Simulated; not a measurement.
The numbers below are computed, except where a source is named.
Species: U3+. Configuration: [Rn] 5f3.

Code: a radial shooting solver on a logarithmic mesh with Libxc functionals. Model: Dirac Kohn-Sham, PBEsol, spin-unpolarised, spherical densities, finite nucleus; open shells fill j = l - 1/2 first; Fermi nuclear charge, rms radius 5.8571 fm.

Energy parts (eV):
total: -763461.06
kinetic: 933404.25
electron-nucleus: -1966984.32
Hartree: 282932.07
exchange-correlation: -12813.06

Orbitals (lengths in bohr, moments of r in powers of bohr; <r^-3> diverges for s and p1/2):
1s1/2: occ. 2; eigenvalue (eV) -115631.0; <1/r> 122.4; <r^4> 1.965e-07; small-component weight 1.27e-01
2s1/2: occ. 2; eigenvalue (eV) -21616.02; <1/r> 30.95; <r^4> 0.00002666; small-component weight 3.00e-02
2p1/2: occ. 2; eigenvalue (eV) -20869.02; <1/r> 30.94; <r^4> 0.00001521; small-component weight 3.02e-02
2p3/2: occ. 4; eigenvalue (eV) -17044.31; <r^-3> 35320; <1/r> 22.79; <r^4> 0.00002872; small-component weight 2.55e-02
3s1/2: occ. 2; eigenvalue (eV) -5472.991; <1/r> 11.27; <r^4> 0.0009482; small-component weight 1.03e-02
3p1/2: occ. 2; eigenvalue (eV) -5127.922; <1/r> 11.18; <r^4> 0.0008026; small-component weight 1.03e-02
3p3/2: occ. 4; eigenvalue (eV) -4246.825; <r^-3> 8758; <1/r> 9.028; <r^4> 0.001275; small-component weight 8.89e-03
3d3/2: occ. 4; eigenvalue (eV) -3691.095; <r^-3> 1559; <1/r> 8.933; <r^4> 0.0008074; small-component weight 8.78e-03
3d5/2: occ. 6; eigenvalue (eV) -3512.197; <r^-3> 1200; <1/r> 8.497; <r^4> 0.0009219; small-component weight 8.44e-03
4s1/2: occ. 2; eigenvalue (eV) -1410.400; <1/r> 4.830; <r^4> 0.01927; small-component weight 3.73e-03
4p1/2: occ. 2; eigenvalue (eV) -1253.957; <1/r> 4.724; <r^4> 0.01959; small-component weight 3.64e-03
4p3/2: occ. 4; eigenvalue (eV) -1024.168; <r^-3> 2309; <1/r> 3.981; <r^4> 0.02988; small-component weight 3.11e-03
4d3/2: occ. 4; eigenvalue (eV) -772.4964; <r^-3> 385.5; <1/r> 3.802; <r^4> 0.03139; small-component weight 2.90e-03
4d5/2: occ. 6; eigenvalue (eV) -730.2105; <r^-3> 288.7; <1/r> 3.649; <r^4> 0.03529; small-component weight 2.77e-03
4f5/2: occ. 6; eigenvalue (eV) -399.4091; <r^-3> 71.16; <1/r> 3.382; <r^4> 0.03778; small-component weight 2.43e-03
4f7/2: occ. 8; eigenvalue (eV) -388.3937; <r^-3> 66.60; <1/r> 3.325; <r^4> 0.03999; small-component weight 2.38e-03
5s1/2: occ. 2; eigenvalue (eV) -330.4721; <1/r> 2.143; <r^4> 0.3496; small-component weight 1.20e-03
5p1/2: occ. 2; eigenvalue (eV) -269.5670; <1/r> 2.032; <r^4> 0.4204; small-component weight 1.11e-03
5p3/2: occ. 4; eigenvalue (eV) -215.1449; <r^-3> 544.6; <1/r> 1.757; <r^4> 0.6480; small-component weight 9.24e-04
5d3/2: occ. 4; eigenvalue (eV) -125.5497; <r^-3> 74.84; <1/r> 1.533; <r^4> 1.112; small-component weight 7.32e-04
5d5/2: occ. 6; eigenvalue (eV) -117.4874; <r^-3> 55.24; <1/r> 1.476; <r^4> 1.267; small-component weight 6.92e-04
6s1/2: occ. 2; eigenvalue (eV) -69.9745; <1/r> 0.9055; <r^4> 8.269; small-component weight 2.93e-04
6p1/2: occ. 2; eigenvalue (eV) -52.2472; <1/r> 0.8058; <r^4> 12.98; small-component weight 2.36e-04
6p3/2: occ. 4; eigenvalue (eV) -43.0855; <r^-3> 89.12; <1/r> 0.6974; <r^4> 21.15; small-component weight 1.86e-04
5f5/2: occ. 3; eigenvalue (eV) -25.8820; <r^-3> 5.962; <1/r> 0.9451; <r^4> 11.39; small-component weight 3.07e-04
5f7/2: occ. 0; eigenvalue (eV) -25.0107; <r^-3> 5.439; <1/r> 0.9222; <r^4> 12.62; small-component weight 2.93e-04

The highest occupied level is 5f5/2 at -25.882 eV. For comparison, the ionisation energy in NIST's Atomic Spectra Database is 37 eV (measured). In exact Kohn-Sham theory the highest level is minus the ionisation energy, but local and semilocal functionals leave it too shallow, through self-interaction and a potential that decays too fast; potentials with the right tail come closer. The electron density at the nucleus is 6.126e+06 e/bohr^3. Summed over all electrons, <r^2> = 51.92 bohr^2, which gives a Langevin (diamagnetic) susceptibility term of -41.1 x 10^-6 cm^3/mol. The density falls to 0.001 e/bohr^3 at r = 3.60 bohr.

Beside tabulated values, note that spin-unpolarised runs miss the spin-polarisation part of the exchange energy of open shells.

The calculation behind this took 0.18 s (wall time) on one thread (processor not recorded).
